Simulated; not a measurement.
Program: an electronic-structure code.

Input:

```yaml
crystal:
  lattice:
    - [7.4, 0.0, 0.0]
    - [-3.7, 6.408588, 0.0]
    - [0.0, 0.0, 13.9]
  atoms:
    - { symbol: Sn, position: [-0.00053083, -0.00121947, 0.13095475] }
    - { symbol: S, position: [0.338119, 0.16835724, 0.30205768] }
    - { symbol: S, position: [0.17873216, 0.3573398, 0.06782835] }
    - { symbol: Sn, position: [-0.00176053, 0.4984901, 0.18873288] }
    - { symbol: S, position: [0.33283364, 0.66552657, 0.2929619] }
    - { symbol: S, position: [0.17880978, 0.81972878, 0.06771023] }
    - { symbol: Sn, position: [0.50012423, 0.00016296, 0.18878822] }
    - { symbol: S, position: [0.83035116, 0.16835372, 0.30204206] }
    - { symbol: S, position: [0.66619697, 0.33226333, 0.08031827] }
    - { symbol: Sn, position: [0.50036396, 0.49846262, 0.18873173] }
    - { symbol: S, position: [0.83023885, 0.66036836, 0.30220562] }
    - { symbol: S, position: [0.64105895, 0.81973648, 0.06772333] }
    - { symbol: Fe, position: [-0.00050714, -0.00117981, 0.3098727], spin: 2.27 }
magnetization:
  spin_polarized: true
basis:
  ecutwfc: 420.0
kpoints:
  mp_grid: { grid: [2, 2, 1] }
hamiltonian:
  xc: pbe
scf:
  occupations: { method: fermi_dirac, width: 0.05 }
  lower_state_search: "off"
  max_iter: 77
neb:
  images: 0
  f_tol: 0.05
  initial_path: idpp
  max_iterations: 8
  final_atoms:
    - { symbol: Sn, position: [-0.00175844, -0.00351688, 0.17093069] }
    - { symbol: S, position: [0.31796718, 0.18203282, 0.29271578] }
    - { symbol: S, position: [0.16666667, 0.33333333, 0.06463534] }
    - { symbol: Sn, position: [-0.00175844, 0.50175844, 0.17093069] }
    - { symbol: S, position: [0.31796718, 0.63593436, 0.29271578] }
    - { symbol: S, position: [0.1663281, 0.83316405, 0.06648339] }
    - { symbol: Sn, position: [0.5, 0.0, 0.17462051] }
    - { symbol: S, position: [0.86406564, 0.18203282, 0.29271578] }
    - { symbol: S, position: [0.66683595, 0.3336719, 0.06648339] }
    - { symbol: Sn, position: [0.50351688, 0.50175844, 0.17093069] }
    - { symbol: S, position: [0.83333333, 0.66666667, 0.28169099] }
    - { symbol: S, position: [0.66683595, 0.83316405, 0.06648339] }
    - { symbol: Fe, position: [0.16666667, 0.33333333, 0.36780029] }
  order_check: false
```

Command:

```bash
$ dft run input.yaml --threads 2 --pin off --max-ram 5120MiB --backend cpu --events-out ev --progress --plain --runs-dir out
```

Problem. What does the program answer?

Solution. The program refused the input.

```
Error: invalid value for `neb.images`: must be ≥ 1; got 0
```

The PBE path search behind this (13 atoms in its input) lasted 0.04 s of wall time on 2 threads of Intel Xeon Platinum 8488C (Sapphire Rapids). The host was shared, and the program was a development build.
